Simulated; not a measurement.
All-electron atom: the oxygen ion O4+ in [He] 2s2.

Method: Dirac Kohn-Sham, PBEsol, spin-unpolarised, spherical densities, finite nucleus; Fermi nuclear charge, rms radius 2.6991 fm; computed with a radial shooting solver on a logarithmic mesh with Libxc functionals.

Energy parts (eV):
| part | energy |
|---|---|
| total | -1853.831 |
| kinetic | 1853.895 |
| electron-nucleus | -4009.198 |
| Hartree | 458.160 |
| exchange-correlation | -156.688 |

Orbitals (lengths in bohr, moments of r in powers of bohr; <r^-3> diverges for s and p1/2):
| orbital | occ. | eigenvalue (eV) | <r^4> | <r^-3> |
|---|---|---|---|---|
| 1s1/2 | 2 | -618.3483 | 0.007412 | - |
| 2s1/2 | 2 | -102.3812 | 1.772 | - |
| 2p1/2 | 0 | -88.9622 | 1.544 | - |
| 2p3/2 | 0 | -88.8888 | 1.548 | 9.732 |

The highest occupied level is 2s1/2 at -102.38 eV. Summed over all electrons, <r^2> = 2.145 bohr^2, which gives a Langevin (diamagnetic) susceptibility term of -1.7 x 10^-6 cm^3/mol. For comparison, the ionisation energy in NIST's Atomic Spectra Database is 113.90 eV (measured). In exact Kohn-Sham theory the highest level is minus the ionisation energy, but local and semilocal functionals leave it too shallow, through self-interaction and a potential that decays too fast; potentials with the right tail come closer. The electron density at the nucleus is 329.7 e/bohr^3. The density falls to 0.001 e/bohr^3 at r = 2.13 bohr.

Run time: the calculation behind this took 0.04 s of wall time on one thread (processor not recorded).
